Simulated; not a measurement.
All-electron atom: Bh13+ in [Rn] 5f8. Method: scalar-relativistic Kohn-Sham, LDA (Slater exchange, VWN5 correlation), spin-unpolarised, spherical densities, point nucleus; computed with a radial shooting solver on a logarithmic mesh with Libxc functionals.

Unscreened Slater integrals over Kohn-Sham orbitals (eV). Empty in this configuration: 6d.

\begin{tabular}{lr}
integral & value \\ \hline
F0(6p,6p) & 21.630 \\
F2(6p,6p) & 11.949 \\
F0(6p,5f) & 24.931 \\
F2(6p,5f) & 10.561 \\
G2(6p,5f) & 4.8548 \\
G4(6p,5f) & 4.0099 \\
F0(6p,6s) & 23.153 \\
G1(6p,6s) & 14.180 \\
F0(6p,5d) & 25.768 \\
F2(6p,5d) & 9.5353 \\
G1(6p,5d) & 2.6716 \\
G3(6p,5d) & 2.6851 \\
F0(6p,6d) & 19.695 \\
F2(6p,6d) & 10.448 \\
G1(6p,6d) & 12.249 \\
G3(6p,6d) & 7.9059 \\
F0(5f,5f) & 33.100 \\
F2(5f,5f) & 17.088 \\
F4(5f,5f) & 11.490 \\
F6(5f,5f) & 8.5791 \\
F0(5f,6s) & 27.977 \\
G3(5f,6s) & 7.2214 \\
F0(5f,5d) & 35.519 \\
F2(5f,5d) & 18.196 \\
F4(5f,5d) & 12.239 \\
G1(5f,5d) & 22.571 \\
G3(5f,5d) & 14.274 \\
G5(5f,5d) & 10.327 \\
F0(5f,6d) & 21.892 \\
F2(5f,6d) & 7.9815 \\
F4(5f,6d) & 4.3374 \\
G1(5f,6d) & 2.6859 \\
G3(5f,6d) & 2.6161 \\
G5(5f,6d) & 2.1888 \\
F0(6s,6s) & 25.308 \\
F0(6s,5d) & 29.202 \\
G2(6s,5d) & 5.3475 \\
F0(6s,6d) & 20.684 \\
G2(6s,6d) & 6.7837 \\
F0(5d,5d) & 38.654 \\
F2(5d,5d) & 20.445 \\
F4(5d,5d) & 14.044 \\
F0(5d,6d) & 22.484 \\
F2(5d,6d) & 7.0488 \\
F4(5d,6d) & 3.5111 \\
G0(5d,6d) & 1.3969 \\
G2(5d,6d) & 1.8639 \\
G4(5d,6d) & 1.6504 \\
F0(6d,6d) & 18.335 \\
F2(6d,6d) & 10.073 \\
F4(6d,6d) & 7.0102 \\
\end{tabular}

Derived for the open shells (J is the average intra-shell exchange parameter used in DFT+U). 5f: F4/F2 = 0.672, F6/F2 = 0.502, J = (286 F2 + 195 F4 + 250 F6)/6435 = 1.441 eV.

Timing: the run behind this took 0.19 s of wall time on one thread (processor not recorded).
